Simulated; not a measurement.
Input (B3LYP-D3(BJ)/def2-TZVP):

Input:
```yaml
crystal:
  periodic: [false, false, false]
  atoms:
    - {symbol: Ge, position_ang: [-0.05616723, -0.04907520, 0.01117438]}
    - {symbol: O, position_ang: [-1.26907366, -1.11926732, -0.06902201]}
    - {symbol: F, position_ang: [-0.14475416, 1.55433259, -0.55256127]}
    - {symbol: F, position_ang: [1.48239384, -0.35463478, 0.66461780]}
basis:
  gaussian:
    orbitals: def2-TZVP
hamiltonian:
  xc: b3lyp
  dispersion: d3bj
total_charge: 1
magnetization: {spin_polarized: true, initial_magnetization: 1}
relax: {f_tol: 0.002, max_steps: 150}
```

Output:

```
Functional definition: B3LYP
integrals: 0.05 GiB planned
852 factors; their error is unknown
mean field: 0.72 GiB planned
mean field evaluation 1: about -63977.4034 eV, gradient 7.3e1 eV
mean field evaluation 2: about -63916.7101 eV, gradient 1.6e2 eV
mean field evaluation 4: about -63991.6324 eV, gradient 1.4e1 eV
mean field evaluation 8: about -63992.3417 eV, gradient 1.4e-1 eV
mean field evaluation 16: about -63992.5753 eV, gradient 1.7e-4 eV
mean field evaluation 32: about -63992.5753 eV, gradient 2.6e-6 eV
mean field -63992.57527734 eV, -2351.6837657167 hartree, gradient 2.6e-6 eV, S^2 0.753754; 2 other end points of the search recorded, 0 dependent functions left out
the calculation of the forces begins
reference -63992.57544456 eV, -2351.6837718620 hartree; 29, 28 occupied and 112, 113 virtual orbitals, 852 factors
relax step   1: F+E_penalty+E_count = -63992.66849655 eV  Δ(F+E_penalty+E_count) = +0.000e0 eV  max|allowed force component| = 5.036e0 eV/Å  Δτ_max = 0.0000 Å  (115 SCF iters, accepted)
these checks for a lower state are left out or cut short: starts, cluster_reference, orbital_swaps, neighbouring_geometries, increment
integrals: 0.05 GiB planned
852 factors; their error is unknown
mean field: 0.72 GiB planned
mean field -63992.83776901 eV, -2351.6934121076 hartree, gradient 3.0e-6 eV, S^2 0.754159; 0 other end points of the search recorded, 0 dependent functions left out
the calculation of the forces begins
reference -63992.83793723 eV, -2351.6934182897 hartree; 29, 28 occupied and 112, 113 virtual orbitals, 852 factors
relax step   2: F+E_penalty+E_count = -63992.93074054 eV  Δ(F+E_penalty+E_count) = -2.622e-1 eV  max|allowed force component| = 2.331e0 eV/Å  Δτ_max = 0.0332 Å  (53 SCF iters, accepted)
these checks for a lower state are left out or cut short: starts, cluster_reference, orbital_swaps, neighbouring_geometries, increment
integrals: 0.05 GiB planned
852 factors; their error is unknown
mean field: 0.72 GiB planned
mean field -63992.93091290 eV, -2351.6968350826 hartree, gradient 1.8e-5 eV, S^2 0.754822; 0 other end points of the search recorded, 0 dependent functions left out
the calculation of the forces begins
reference -63992.93108262 eV, -2351.6968413198 hartree; 29, 28 occupied and 112, 113 virtual orbitals, 852 factors
relax step   3: F+E_penalty+E_count = -63993.02371805 eV  Δ(F+E_penalty+E_count) = -9.298e-2 eV  max|allowed force component| = 1.883e-1 eV/Å  Δτ_max = 0.0510 Å  (52 SCF iters, accepted)
these checks for a lower state are left out or cut short: starts, cluster_reference, orbital_swaps, neighbouring_geometries, increment
integrals: 0.05 GiB planned
852 factors; their error is unknown
mean field: 0.72 GiB planned
mean field evaluation 64: about -63992.9339 eV, gradient 3.5e-5 eV
mean field -63992.93392967 eV, -2351.6969459470 hartree, gradient 3.1e-6 eV, S^2 0.754894; 0 other end points of the search recorded, 0 dependent functions left out
the calculation of the forces begins
reference -63992.93409987 eV, -2351.6969522015 hartree; 29, 28 occupied and 112, 113 virtual orbitals, 852 factors
relax step   4: F+E_penalty+E_count = -63993.02665801 eV  Δ(F+E_penalty+E_count) = -2.940e-3 eV  max|allowed force component| = 2.216e-2 eV/Å  Δτ_max = 0.0197 Å  (52 SCF iters, accepted)
these checks for a lower state are left out or cut short: starts, cluster_reference, orbital_swaps, neighbouring_geometries, increment
integrals: 0.05 GiB planned
852 factors; their error is unknown
mean field: 0.72 GiB planned
mean field -63992.93385756 eV, -2351.6969432970 hartree, gradient 3.5e-6 eV, S^2 0.754885; 0 other end points of the search recorded, 0 dependent functions left out
the calculation of the forces begins
reference -63992.93402776 eV, -2351.6969495518 hartree; 29, 28 occupied and 112, 113 virtual orbitals, 852 factors
relax step   5: F+E_penalty+E_count = -63993.02659452 eV  Δ(F+E_penalty+E_count) = +6.349e-5 eV  max|allowed force component| = 2.587e-2 eV/Å  Δτ_max = 0.0046 Å  (55 SCF iters, rejected (line search))
these checks for a lower state are left out or cut short: starts, cluster_reference, orbital_swaps, neighbouring_geometries, increment
integrals: 0.05 GiB planned
852 factors; their error is unknown
mean field: 0.72 GiB planned
mean field -63992.93394100 eV, -2351.6969463632 hartree, gradient 1.5e-5 eV, S^2 0.754882; 0 other end points of the search recorded, 0 dependent functions left out
the calculation of the forces begins
reference -63992.93411119 eV, -2351.6969526177 hartree; 29, 28 occupied and 112, 113 virtual orbitals, 852 factors
relax step   6: F+E_penalty+E_count = -63993.02668056 eV  Δ(F+E_penalty+E_count) = -2.255e-5 eV  max|allowed force component| = 2.636e-4 eV/Å  Δτ_max = 0.0015 Å  (43 SCF iters, accepted)
integrals: 0.05 GiB planned
852 factors; their error is unknown
mean field: 0.72 GiB planned
mean field evaluation 96: about -63925.7960 eV, gradient 1.5e2 eV
mean field -63992.93394100 eV, -2351.6969463632 hartree, gradient 1.6e-5 eV, S^2 0.754882; 3 other end points of the search recorded, 0 dependent functions left out
the calculation of the forces begins
reference -63992.93411119 eV, -2351.6969526177 hartree; 29, 28 occupied and 112, 113 virtual orbitals, 852 factors
Total energy: -63993.02685076 eV, -2351.7003607338 hartree
Atom 0 at     0.012447     0.016075     0.014173 Å, force    -0.000135     0.000264    -0.000133 eV/Å
Atom 1 at    -1.289475    -1.141836    -0.068821 Å, force     0.000176    -0.000065     0.000084 eV/Å
Atom 2 at    -0.189520     1.561058    -0.570869 Å, force    -0.000014     0.000006    -0.000008 eV/Å
Atom 3 at     1.478947    -0.403942     0.679726 Å, force    -0.000027    -0.000205     0.000057 eV/Å
Dipole moment:    -0.136311    -0.121391    -0.008638 e Å
```
